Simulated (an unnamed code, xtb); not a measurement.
## Relative energy of two structures of C2H3GaS2

We compare X, `C1=C[S][GaH][S]1`, a singlet, with Y, a singlet given by its coordinates. Both are isolated molecules in the gas phase, relaxed with B3LYP-D3(BJ)/def2-SVP.

X (Å):

```yaml
atoms:
  - { symbol: C, position_ang: [-0.2804, 0.5741, -1.1938] }
  - { symbol: C, position_ang: [0.9177, 0.0590, -0.8468] }
  - { symbol: Ga, position_ang: [-0.7961, -0.6059, 1.4594] }
  - { symbol: S, position_ang: [1.2652, -0.7924, 0.6573] }
  - { symbol: S, position_ang: [-1.7444, 0.5016, -0.2143] }
  - { symbol: H, position_ang: [-0.4028, 1.0878, -2.1509] }
  - { symbol: H, position_ang: [1.7733, 0.1522, -1.5206] }
  - { symbol: H, position_ang: [-1.3969, -1.1031, 2.7957] }
```

Y (Å):

| atom | x (Å) | y (Å) | z (Å) |
| --- | --- | --- | --- |
| C | 0.1299 | 0.0373 | -0.3809 |
| C | 0.6273 | 0.5603 | -1.5069 |
| Ga | -0.8577 | -1.0014 | 1.8535 |
| S | 1.0626 | -1.0477 | 0.7183 |
| S | -1.5488 | 0.3380 | 0.2083 |
| H | 0.0188 | 1.2124 | -2.1374 |
| H | 1.6520 | 0.3457 | -1.8184 |
| H | -1.4340 | -1.6077 | 3.1568 |

Close contacts (Å): C1–C2 1.34, C1–S4 1.80, C1–S5 1.80, Ga3–S4 2.23, Ga3–S5 2.23, C2–H6 1.09, C2–H7 1.09, Ga3–H8 1.55.

**Question.** Which of the two would you expect CCSD(T)/def2-SVP + ΔMP2/def2-TZVPP electronic energies to favour?

**Answer.** Structure X; the calculation gives E(Y) − E(X) = +0.647 eV.

Level by level:

```tsv
level	geometry	E(Y) − E(X) (eV)	departure from the last row (eV)	job, with rough time for the two
GFN2-xTB	GFN2-xTB	+0.413	−0.234	optimisation
HF/STO-3G	GFN2-xTB	+0.934	+0.287	single point, 3.2 s
r2SCAN-D4/def2-SVP	GFN2-xTB	+0.716	+0.069	single point, 10 s
B3LYP-D3(BJ)/def2-SVP	B3LYP-D3(BJ)/def2-SVP	+0.714	+0.067	optimisation, 77 s
HF/def2-SVP	B3LYP-D3(BJ)/def2-SVP	+0.647	0.000	part of the CCSD(T) run
MP2/def2-SVP	B3LYP-D3(BJ)/def2-SVP	+0.727	+0.080	part of the CCSD(T) run
CCSD(T)/def2-SVP	B3LYP-D3(BJ)/def2-SVP	+0.690	+0.043	single point
CCSD(T)/def2-SVP + ΔMP2/def2-TZVPP	B3LYP-D3(BJ)/def2-SVP	+0.647		single point, 75 s
```

The levels shown agree on the order. The largest departure from CCSD(T)/def2-SVP + ΔMP2/def2-TZVPP is that of HF/STO-3G, 0.287 eV. The last row adds to CCSD(T) the change of the MP2 difference between the two basis sets, here −0.043 eV.

With harmonic frequencies from B3LYP-D3(BJ)/def2-SVP (ideal gas, rigid rotor, one conformer each, 298.15 K, 1 atm): the zero-point term adds −0.024 eV; ΔH is +0.633 and ΔG +0.610 eV.

The correlated steps freeze 21 core orbitals; the filled d shell of Ga is correlated, in a basis made for valence electrons. Run with the unnamed code, xtb 6.7.1; the last row on 2 threads of Intel(R) Xeon(R) Processor @ 2.50GHz (Skylake/Cascade Lake) on a shared host.
